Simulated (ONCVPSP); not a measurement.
**Which change was made? (Cf, ONCV)**

- Element: californium
- Generator: ONCVPSP 4.0.1
- Type: optimised norm-conserving Vanderbilt (ONCV)
- Functional: PBE
- Relativity: fully relativistic
- Frozen core: [Xe] 4f14 5d10
- Valence charge: 20
- Reference configuration: 5f9.5 6s2 6p6 6d0.5 7s2
- Partial waves: 6s+7s: rc 2.15 bohr, ncon 3, nbas 6, qcut 6.2 1/bohr, 2 projectors; 6p: rc 2.00 bohr, ncon 4, nbas 8, qcut 6.9 1/bohr, 2 projectors, debl 2 Ha; 6d: rc 3.80 bohr, ncon 3, nbas 8, qcut 4.7 1/bohr, 2 projectors, debl 0.5 Ha; 5f: rc 1.55 bohr, ncon 3, nbas 7, qcut 9.6 1/bohr, 2 projectors, debl 1.4 Ha
- Local potential: polynomial inside 1.25 bohr (lpopt 2, dvloc0 2 Ha)
- Core correction: Teter function, fcfact 5.5, rcfact 1

Open shells are filled in proportion to 2j + 1.

Cutoffs, loose and tight: the cutoffs (Ha) at which the residual kinetic energy of the hardest occupied pseudo-wave falls to 1 and 0.1 mHa per electron. They do not see the model core or the augmentation charge, which bear on the density cutoff. Test errors are all-electron minus pseudo excitation energies from the reference, over the configurations 5f10 6s2 6p6 6d0 7s2; 5f10 6s2 6p6 6d0 7s1; 5f10 6s2 6p6 6d0 7s0; 5f10 6s1 6p6 6d0 7s2; variants that change the core or the reference have their own tests. The largest error is taken over the tests solved by every variant that gives reliable tests at all, those not shown here included: 5f10 6s1 6p6 6d0 7s2; 5f10 6s2 6p6 6d0 7s1; 5f10 6s2 6p6 6d0 7s2.

The base gives: outcome: generated; cutoff, loose: 41 Ha; cutoff, tight: 46 Ha; bound ghosts: d5/2; GHOST(+) flags above zero: s; largest test error (meV): +41.

Problem. After one change the result is: outcome: generated; bound ghosts: none; GHOST(+) flags above zero: s, p3/2, d5/2, d3/2; largest test error (meV): +38. Which change was it?
A. f: rc 1.1; local potential polynomial inside 1.10 bohr (lpopt 2, dvloc0 2 Ha)
B. f: rc 1.34
C. f: rc 2.08

Solution. A. The others give: f: rc 2.08 → outcome: generated; cutoff, loose: 33 Ha; cutoff, tight: 37 Ha; bound ghosts: d5/2; GHOST(+) flags above zero: s; largest test error (meV): +27 | f: rc 1.34 → outcome: generated; cutoff, loose: 50 Ha; cutoff, tight: 153 Ha; bound ghosts: d5/2; GHOST(+) flags above zero: s; largest test error (meV): +42.

Timing: 4 timed runs behind this took 8.5 to 9.4 s of wall time each, on one thread (processor not recorded).
